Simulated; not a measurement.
Reactions of C₃H₇FS, SMILES `FCCCS`.

Calculated with an electronic-structure code (gas phase, PBE0-D4/def2-TZVP geometries, no zero-point term in ΔE). CCSD(T)/CBS adds triple-zeta CCSD(T) − MP2 to the extrapolated MP2 energy (def2 sets, frozen cores). This one scheme is used for every species. Functionals use def2-TZVPP. For Ga outer-core shells are correlated without core-valence functions, which leaves a few kJ/mol of doubt a bond. Scalar relativity is left out up to krypton. One conformer a species, not always the lowest.

| reaction | CCSD(T)/CBS(def2) (kJ/mol) |
| --- | --- |
| `FCCCS` + `[BH2][GaH2]` → `[BH2][GaH][CH2]CF` + CH₃SH | -32 |
| `FCCCS` + H₂ → `CCCS` + H–F | -101 |
| `FCCCS` + `CBN` → `CBNCF` + `CCS` | 12 |
| `FCCCS` + `OBCl` → `SCOBCl` + `CCF` | 53 |
| `FCCCS` + H₂O → `OCCCS` + H–F | ? |
| `FCCCS` + H₂O → `OCS` + `CCF` | 59 |
| `FCCCS` + `CC(O)F` → `CC(F)OCCF` + CH₃SH | 47 |
| `FCCCS` + `S[SiH2]Cl` → `FCS[SiH2]Cl` + `CCS` | ? |

Q: Fill in the missing values. (Estimate.)

A: Computed: `FCCCS` + H₂O → `OCCCS` + H–F: +9.1 kJ/mol; `FCCCS` + `S[SiH2]Cl` → `FCS[SiH2]Cl` + `CCS`: +21.2 kJ/mol.

Largest T1 diagnostic: 0.014, for `[BH2][GaH2]`.

Wall times of runs on species here: PBE0-D4/def2-TZVP vibrational analysis (13 runs), 0.15 s to 3.9 min each. They ran on 2 to 4 threads of various Arm Neoverse and Intel Xeon processors (where recorded). Some shared hosts; development build.
